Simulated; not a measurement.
Pulling the pair apart

The pair of Ag⁺ (SMILES [Ag+], atom 1) and CH2F2 (SMILES FCF, atoms 2–6), both closed shells, in one local arrangement (a lower one may exist), relaxed at PBE0-D4/def2-TZVP:

```
6
angstrom
Ag -0.0541 0.0889 -2.4877
F -0.2013 1.0773 -0.1953
C 0.0131 -0.0214 0.6001
F 0.1909 -1.0601 -0.2806
H 0.9305 0.1242 1.1679
H -0.8790 -0.2089 1.1956
```

CH2F2 is shifted rigidly along the line between the mean atom positions of the two fragments (negative: closer). Counterpoise interaction energies in kcal/mol. Program: an electronic-structure code. Basis: def2-TZVPPD. Cores are frozen in the correlated methods. Filled d shells of the heavier atoms are correlated. Core potentials replace the inner electrons of the atoms past krypton. B3LYP uses VWN-RPA correlation.

| shift (Å) | B3LYP-D4 | r2SCAN-D4 | PBE0-D4 |
| --- | --- | --- | --- |
| -0.25 | -19.86 | -24.09 | -19.50 |
| -0.12 | -22.37 | -25.66 | -21.70 |
| 0.00 | -23.08 | -25.42 | -22.14 |
| 0.12 | -22.56 | -24.17 | -21.49 |
| 0.30 | -20.72 | -21.65 | -19.69 |
| 0.63 | -16.63 | -16.78 | -15.85 |
| 1.25 | -10.58 | -10.29 | -10.32 |
| 2.50 | -5.28 | -5.16 | -5.30 |

Question: What does CCSD(T) give at these shifts? (To be estimated.)

Answer: The calculation gives: -17.24, -19.76, -20.35, -19.85, -18.29, -14.83, -9.82, -5.29 kcal/mol. For zero shift, CCSD(T) at an estimated basis limit (MP2 extrapolated from triple and quadruple zeta, plus CCSD(T) − MP2 in triple zeta) gives -22.35 kcal/mol. These are counterpoise interaction energies, counted from the two frozen fragments.

No T1 diagnostic of these runs exceeds 0.012.

For scale, one of the runs: CCSD(T)/def2-TZVPPD, 207 basis functions, launched by `dft run in.yaml --threads 4 --pin off --events-out ev --progress --plain --max-ram 9574MiB`. Time: 2.7 min of wall clock on 4 CPU threads of an Arm Neoverse V1; the host was shared. Peak host memory: 3.5 GiB.
